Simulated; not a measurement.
`N[Si]1(O)CO1` + HCl → `O[Si]1(Cl)CO1` + NH₃ at 600 K and 1 bar (ligand exchange at the Si–N bond).

Program: an electronic-structure code. Geometries: PBE0-D4/def2-TZVP. ΔE: electronic, gas phase. CCSD(T)/CBS is the MP2 limit (def2-TZVPP, def2-QZVPP) plus CCSD(T) − MP2 in def2-TZVPP, frozen cores. This one scheme is used for every species. One conformer a species, not always the lowest.

```tsv
species	CCSD(T)/CBS energy (Eh)	H − E (kJ/mol)	S (J/(mol·K))
`N[Si]1(O)CO1`	-535.26988	248.6	424.8
HCl	-460.38127	35.4	207.2
`O[Si]1(Cl)CO1`	-939.15161	176.7	402.7
NH₃	-56.50880	112.4	219.5
```

H − E and S are ideal-gas, rigid-rotor, harmonic terms from PBE0-D4/def2-TZVP, for one conformer and one mirror image of each species. 1 Eh = 2625.50 kJ/mol, R = 8.31446 J/(mol·K).

By hand: ΔE, ΔH, ΔS and ΔG.

ΔE = (-939.15161) + (-56.50880) − (-535.26988) − (-460.38127) = -0.00926 Eh = -24.3 kJ/mol. Δ(H − E) = 176.7 + 112.4 − 248.6 − 35.4 = 5.1, so ΔH = -19.2 kJ/mol. ΔS = 402.7 + 219.5 − 424.8 − 207.2 = -9.8 J/(mol·K). ΔG = -19.2 − 600 × (-9.8)/1000 = -13.3 kJ/mol.

By hand: the equilibrium constant, and the temperature at which ΔG would vanish if ΔH and ΔS stayed fixed.

log₁₀ K = −ΔG/(RT ln 10) = 1.2. ΔG = 0 at ΔH/ΔS = 1959 K, though so small a ΔS makes that figure unsure.

The number of gas molecules stays the same, so ΔS is small and ΔH decides. A doubt of 5 kJ/mol in ΔE shifts log₁₀ K by 0.4 here. Other conformers and mirror images would add mixing entropy, several J/(mol·K) or more a flexible species. These are equilibria of isolated gas molecules and say nothing of rates. Largest T1 diagnostic: 0.012 (customary marks: 0.02 for closed shells, 0.045 for open ones).

Wall-clock times of runs on species here (2 to 10 atoms): PBE0-D4/def2-TZVPP single point (4 runs), 0.2 to 3.4 s each; MP2/def2-QZVPP single point (2 runs), 17 to 19 s each; PBE0-D4/def2-TZVP relaxation (4 runs), 0.65 to 56 s each; PBE0-D4/def2-TZVP vibrational analysis (4 runs), 1.5 s to 2.3 min each. They ran on 2 to 4 threads of various AMD EPYC, Arm Neoverse and Intel Xeon processors (where recorded). Some hosts were shared with other jobs. The program was a development build.
